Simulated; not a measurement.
Reactions of C3H5NO, SMILES `COCC#N`.

Computed with an electronic-structure code on PBE0-D4/def2-TZVP structures; ΔE is electronic, products minus reactants. CCSD(T)/CBS adds triple-zeta CCSD(T) − MP2 to the extrapolated MP2 energy (def2 sets, frozen cores). Small cases extrapolate CCSD(T) itself. DFT in def2-TZVPP. For Br outer-core shells are correlated without core-valence functions, which leaves a few kJ/mol of doubt a bond. Scalar relativity is left out up to krypton. One conformer a species, not always the lowest.

| reaction | ωB97M-V (kJ/mol) | PBE0-D4 (kJ/mol) | MP2/CBS(def2) (kJ/mol) | B2PLYP (kJ/mol) |
| --- | --- | --- | --- | --- |
| `COCC#N` → `NC1CC1=O` | 83 | 60 | 93 | 98 |
| `COCC#N` → `CC(O)C#N` | -53 | -53 | -60 | -51 |
| `COCC#N` + `CBr` → `N#CCBr` + `COC` | 18 | 16 | 14 | 15 |
| `COCC#N` + H₂S → `COCS` + `C#N` | 24 | 26 | 19 | 25 |
| `COCC#N` + NH₃ → `N#CN` + `COC` | 28 | 21 | 37 | 25 |
| `COCC#N` → `CC1=C(O)N1` | 221 | 196 | 221 | 232 |
| `COCC#N` + H₂ → `CC#N` + CH₃OH | -107 | -110 | -109 | -111 |

Give the CCSD(T)/CBS values in the same order. (Estimate.)

Computed: 95, -56, 17, 21, 35, 226, -109 kJ/mol.

Largest T1 diagnostic: 0.014, for `C#N`.

Extrapolated directly: `COCC#N` + H₂S → `COCS` + `C#N`; `COCC#N` + H₂ → `CC#N` + CH₃OH.

Wall-clock times of runs on species here (2 to 10 atoms): PBE0-D4/def2-TZVPP single point (15 runs), 0.05 to 5.5 s each; PBE0-D4/def2-TZVP vibrational analysis (14 runs), 0.15 s to 5.5 min each. They ran on 2 to 4 threads of various AMD EPYC, Arm Neoverse and Intel Xeon processors (where recorded). Some hosts were shared, and the program was a development build.
